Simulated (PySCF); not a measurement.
B(H)3(SH2) (BH5S), SMILES B.S (of its parts, which are bonded in the computed structure), neutral, multiplicity 1.

Geometry: PBE0-D3(BJ)/def2-TZVP.

Level of theory: B3LYP/def2-TZVPD run with PySCF.

Symmetry labels are those of the subgroup Cs that the program uses (full group Cs).

List the valence orbital energies around the gap with their symmetry. (Estimate from the structure and the level; the computed values follow.)


```tsv
orbital	symmetry	energy (eV)
HOMO−7	A'	-162.24
HOMO−6	A'	-22.09
HOMO−5	A'	-14.13
HOMO−4	A"	-13.56
HOMO−3	A'	-11.29
HOMO−2	A'	-9.09
HOMO−1	A"	-8.45
HOMO	A'	-8.19
LUMO	A'	-0.91
LUMO+1	A"	-0.71
LUMO+2	A'	0.11
LUMO+3	A"	0.60
```
